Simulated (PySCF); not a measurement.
Record of a relaxation.

Species: C2H8BN.
Bonds: B1–N2, N2–C3, N2–C4. Hydrogens: H5, H6 on B1; H7, H8, H9 on C3; H10, H11, H12 on C4.

Method: PBE0-D3(BJ)/def2-SVP geometry optimisation, gas phase in PySCF; density fitting, grid level 1; the optimiser is geomeTRIC in internal coordinates, started from a GFN2-xTB structure with every atom displaced at random (about 0.01 Å). The frame can shift and turn from step to step; on so coarse a grid that alone can change the energy by a few meV, and forces under 0.02 eV/Å are noise.

Step 0: E = -4362.7778 eV, largest atomic force 2.458 eV/Å
```
atom  x, y, z in Å  |  force x, y, z in eV/Å
B1     -0.820    1.140    0.680   -1.291   0.962   0.307
N2     -0.117    0.150    0.086    1.378  -1.069  -0.646
C3      1.308    0.050    0.134    0.747   0.440   1.318
C4     -0.658   -0.934   -0.665   -2.302  -0.038   0.860
H5     -2.011    1.156    0.566   -0.380  -0.082  -0.006
H6     -0.283    2.014    1.261    0.491   0.452   0.408
H7      1.640   -0.888    0.619   -0.093   0.021  -0.058
H8      1.754    0.887    0.707   -0.245  -0.212  -0.114
H9      1.754    0.076   -0.847    0.281  -0.045  -0.937
H10    -1.776   -0.839   -0.675    0.689  -0.123  -0.080
H11    -0.323   -0.944   -1.680    0.527  -0.012  -1.096
H12    -0.429   -1.896   -0.195    0.198  -0.293   0.042
```

Step 1: E = -4362.9201 eV, largest atomic force 0.446 eV/Å
```
atom  x, y, z in Å  |  force x, y, z in eV/Å
B1     -0.536    1.213   -0.131    0.183  -0.152  -0.078
N2      0.210    0.197   -0.731   -0.191   0.188   0.159
C3      1.652    0.128   -0.655   -0.109  -0.103  -0.326
C4     -0.398   -0.885   -1.470    0.342   0.031  -0.284
H5     -1.738    1.195   -0.230   -0.080  -0.005  -0.018
H6      0.039    2.086    0.477    0.025   0.015   0.009
H7      1.979   -0.813   -0.182    0.035  -0.035   0.050
H8      2.034    0.972   -0.075    0.069   0.100   0.090
H9      2.104    0.160   -1.668   -0.042   0.003   0.137
H10    -1.485   -0.773   -1.480   -0.129   0.016   0.026
H11    -0.037   -0.898   -2.522   -0.086  -0.021   0.231
H12    -0.142   -1.862   -1.024   -0.018  -0.036   0.006
```

Step 2: E = -4362.9237 eV, largest atomic force 0.070 eV/Å
```
atom  x, y, z in Å  |  force x, y, z in eV/Å
B1     -0.537    1.213   -0.130    0.048  -0.021  -0.022
N2      0.208    0.200   -0.728   -0.051   0.014   0.031
C3      1.649    0.127   -0.659   -0.003   0.020  -0.030
C4     -0.393   -0.884   -1.470    0.011   0.002  -0.070
H5     -1.742    1.196   -0.235   -0.003  -0.002   0.001
H6      0.039    2.086    0.478    0.003  -0.001   0.003
H7      1.977   -0.815   -0.184    0.002   0.007   0.014
H8      2.038    0.971   -0.076    0.011  -0.012   0.002
H9      2.098    0.158   -1.668   -0.009   0.004   0.018
H10    -1.484   -0.772   -1.479    0.008  -0.016   0.004
H11    -0.034   -0.898   -2.516   -0.008   0.005   0.038
H12    -0.139   -1.862   -1.025   -0.010   0.000   0.011
```

Step 3: E = -4362.9239 eV, largest atomic force 0.027 eV/Å
```
atom  x, y, z in Å  |  force x, y, z in eV/Å
B1     -0.534    1.213   -0.130   -0.027   0.000  -0.002
N2      0.205    0.197   -0.729    0.001   0.016   0.019
C3      1.646    0.130   -0.658    0.018  -0.017  -0.004
C4     -0.394   -0.886   -1.473   -0.001   0.004   0.009
H5     -1.740    1.201   -0.231    0.003   0.001   0.000
H6      0.048    2.082    0.478   -0.004  -0.002  -0.002
H7      1.977   -0.810   -0.180    0.002   0.003   0.001
H8      2.034    0.974   -0.075   -0.008  -0.011  -0.007
H9      2.096    0.161   -1.666    0.005  -0.001  -0.010
H10    -1.485   -0.778   -1.484    0.008   0.000   0.003
H11    -0.032   -0.900   -2.517    0.007   0.004  -0.011
H12    -0.140   -1.864   -1.026   -0.003   0.003   0.004
```

Step 4: E = -4362.9240 eV, largest atomic force under 0.02 eV/Å
```
atom  x, y, z in Å  |  force x, y, z in eV/Å
B1     -0.537    1.213   -0.130   -0.002   0.005   0.006
N2      0.205    0.199   -0.727    0.004  -0.008  -0.002
C3      1.647    0.128   -0.659    0.002   0.002   0.005
C4     -0.392   -0.884   -1.472   -0.002  -0.004   0.005
H5     -1.742    1.198   -0.233    0.002   0.000  -0.001
H6      0.043    2.084    0.479   -0.001   0.001  -0.001
H7      1.977   -0.812   -0.181   -0.002   0.000   0.000
H8      2.038    0.972   -0.077   -0.002   0.003   0.001
H9      2.095    0.158   -1.668    0.000  -0.001  -0.005
H10    -1.484   -0.777   -1.483   -0.002   0.002   0.000
H11    -0.029   -0.898   -2.515    0.004  -0.001  -0.009
H12    -0.140   -1.862   -1.024   -0.001   0.000   0.000
```

Problem. Summarise the path.

Solution. The energy falls by 3.37 kcal/mol from step 0 to step 4; nine tenths of that is first reached at step 1. It falls at every step. The largest force goes from 2.458 to under 0.02 eV/Å. Among the bonds B1–N2 changes most, from 1.351 to 1.391 Å; the atoms move by 0.034 Å rms after alignment.

Problem. Follow the three bonds and two angles with the largest change from start to end.

Solution. 
```
step  E above end (kcal/mol)  largest force (eV/Å)  B1–N2 (Å)  C4–H11 (Å)  B1–H6 (Å)  C3–N2–C4 (°)  B1–N2–C4 (°)
   0                    3.37                 2.458      1.351       1.070      1.179         110.1         126.3
   1                    0.09                 0.446      1.396       1.113      1.209         114.3         122.7
   2                    0.01                 0.070      1.393       1.106      1.210         113.7         123.0
   3                    0.00                 0.027      1.391       1.104      1.210         113.8         123.3
   4                    0.00            under 0.02      1.391       1.104      1.210         113.6         123.2
```

The cost below is that of the whole optimisation. Time: 8.5 s wall; peak memory 0.40 GiB. Hardware: an Intel Xeon 6975P-C with one thread, no GPU (shared host).
